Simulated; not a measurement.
A set of 12 reactions (substitution), with CCSD(T)/CBS values in kJ/mol:

```tsv
reaction	ΔE
`OC(Cl)Br` + H–F → `FC(Cl)Br` + H₂O	22.4
`C[SiH2]C=N` + `C=N` → `C=NC=N` + `C[SiH3]`	-1.9
`BO[C](=C)[GeH3]` + H₂S → `C=[C](S)[GeH3]` + `BO`	-34.8
`B[Se]CF` + `O[SiH2][SeH]` → `FCO[SiH2][SeH]` + `B[SeH]`	5.3
`C[Si@@H](Cl)S[Si@@H](F)Cl` + `NC(N)O` → `COC(N)N` + `F[SiH](Cl)S[SiH2]Cl`	100.0
`[CH3][GeH2][F]` + `CN[SiH2]N` → `CN[SiH2]NC` + `[F][GeH3]`	83.3
`FC(F)(F)C[O][Ti]([F])([F])[F]` + CH₃NH₂ → `CNCC(F)(F)F` + `[OH][Ti]([F])([F])[F]`	-22.6
`FC(F)(F)C1=CC(C(F)(F)F)=[O+][Al-]([F])([Cl])[O]1` + `[OH][Al]([Cl])[Cl]` → `FC(F)(F)C1=CC(C(F)(F)F)=[O+][Al-]([Cl])([Cl])[O]1` + `[OH][Al]([F])[Cl]`	-2.9
`CC(O)(O)O` + `O[SiH3]` → `OC(O)(O)O[SiH3]` + CH₄	-10.6
`FC1([SeH])C[SiH2]1` + HBr → `FC1(Br)C[SiH2]1` + H₂Se	19.2
`COCC=S` + H₂Se → `COC[SeH]` + `C=S`	20.2
`CCCF` + `CC(O)F` → `CC(F)OCCF` + CH₄	33.1
```

Calculated with an electronic-structure code (gas phase, PBE0-D4/def2-TZVP geometries, no zero-point term in ΔE). CBS: MP2 limit from def2 TZ/QZ plus the TZ coupled-cluster correction, frozen cores. This one scheme is used for every species. DFT in def2-TZVPP. B3LYP here is the variant with VWN-RPA as its local correlation; programs differ in this. For Br, Ge, Se, Ti outer-core shells are correlated without core-valence functions, which leaves a few kJ/mol of doubt a bond. Scalar relativity is left out up to krypton. Each species was taken in one conformer, which may not be the lowest.

(1) Give the mean, mean absolute and largest difference (level minus CCSD(T)/CBS, kJ/mol) for: PBE-D4, PBE0-D4, B3LYP-D4, B2PLYP, PBE, r2SCAN, PBE0, B3LYP, HF/def2-TZVPP, MP2/def2-TZVPP, SCS-MP2/def2-TZVPP, HF/def2-QZVPP, SCS-MP2/def2-QZVPP, HF/CBS(def2). (An estimate is asked.)

The largest T1 diagnostic in the set is 0.023, for `[OH][Ti]([F])([F])[F]` (customary mark 0.02).

CCSD(T)/CBS is a level of theory with its own doubt, and the functionals carry their triple-zeta basis error, so these figures describe this set and don't rank the functionals.

## Answers

(1) The program gave:
```csv
level,mean,mean absolute,largest
PBE-D4,-2.0,3.5,-8.8
PBE0-D4,-1.8,2.9,-8.6
B3LYP-D4,-3.2,5.2,-10.1
B2PLYP,-2.2,3.3,-7.4
PBE,-1.9,3.6,-10.0
r2SCAN,-2.1,3.8,-11.3
PBE0,-1.6,3.3,-9.8
B3LYP,-3.0,5.3,-9.9
HF/def2-TZVPP,-5.3,9.4,-18.7
MP2/def2-TZVPP,-0.2,2.7,-6.9
SCS-MP2/def2-TZVPP,-1.7,1.8,-5.2
HF/def2-QZVPP,-5.2,9.3,-18.3
SCS-MP2/def2-QZVPP,-0.8,1.3,-4.4
HF/CBS(def2),-5.2,9.3,-18.3
```

Wall-clock times of runs on species here (2 to 17 atoms): PBE-D4/def2-TZVPP single point (46 runs), 0.2 to 11 s each on 2 to 11 threads, plus one NVIDIA H100 GPU for 7 of the runs; B3LYP-D4/def2-TZVPP single point (46 runs), 0.25 to 12 s each on 2 to 11 threads, plus one NVIDIA H100 GPU for 7 of the runs; PBE0-D4/def2-TZVP relaxation (46 runs), 0.6 to 87 s each on 2 to 11 threads, plus one NVIDIA H100 GPU for 7 of the runs; PBE0-D4/def2-TZVP vibrational analysis (32 runs), 0.8 s to 3.9 min each on 2 to 4 threads, plus one NVIDIA H100 GPU for 2 of the runs. They ran on various AMD EPYC, Arm Neoverse and Intel Xeon processors (where recorded). Some hosts and some GPUs were shared, and the program was a development build.
